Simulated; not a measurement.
CH6AlFSi (`F[SiH2][CH2][AlH2]`). Total charge 0; spin multiplicity 1. Geometry: relaxed with PBE0-D4/def2-TZVP. It is one conformer, not always the lowest.

```xyz
10

F    -2.139   -1.503   -1.000
Si   -1.383   -0.410   -0.102
C     0.422   -0.381   -0.463
Al    1.501    0.894    0.550
H    -2.010    0.903   -0.405
H    -1.640   -0.769    1.317
H     0.818   -1.386   -0.271
H     0.546   -0.155   -1.529
H     2.170    0.446    1.916
H     1.716    2.361   -0.013
```

(1) What is the dipole moment at B3LYP/def2-TZVPP? (Best estimate.)

(2) And with PBE, r2SCAN, ωB97M-V? (An estimate is asked.)

(3) Give the Mulliken charges with B3LYP, ωB97M-V, PBE in def2-TZVPP. (Best estimate.)

Results:

(1) The program gave: 1.43 D, with components (1.37, 0.41, 0.10) D in this frame, pointing from negative to positive charge.

(2) The calculation gave: PBE 1.36 D, r2SCAN 1.39 D, ωB97M-V 1.43 D.

(3) Computed: 
```csv
atom,B3LYP,ωB97M-V,PBE
F1,-0.33,-0.32,-0.29
Si2,0.53,0.46,0.44
C3,-0.39,-0.50,-0.34
Al4,0.45,0.43,0.37
H5,-0.10,-0.05,-0.09
H6,-0.10,-0.05,-0.09
H7,0.11,0.13,0.11
H8,0.10,0.13,0.11
H9,-0.14,-0.11,-0.12
H10,-0.14,-0.11,-0.12
```

B3LYP here is the variant with VWN-RPA as its local correlation; programs differ in this.

Wall times of runs on this molecule (10 atoms): PBE0-D4/def2-TZVPP single point, 4.3 s; B97M-V/def2-TZVPP single point, 13 s; wB97M-V/def2-TZVPP single point, 18 s; PBE0-D4/def2-TZVP relaxation, 46 s; PBE0-D4/def2-TZVP vibrational analysis, 2.9 min. They ran on 2 threads of Arm Neoverse V1. The hosts were shared, and the program was a development build.
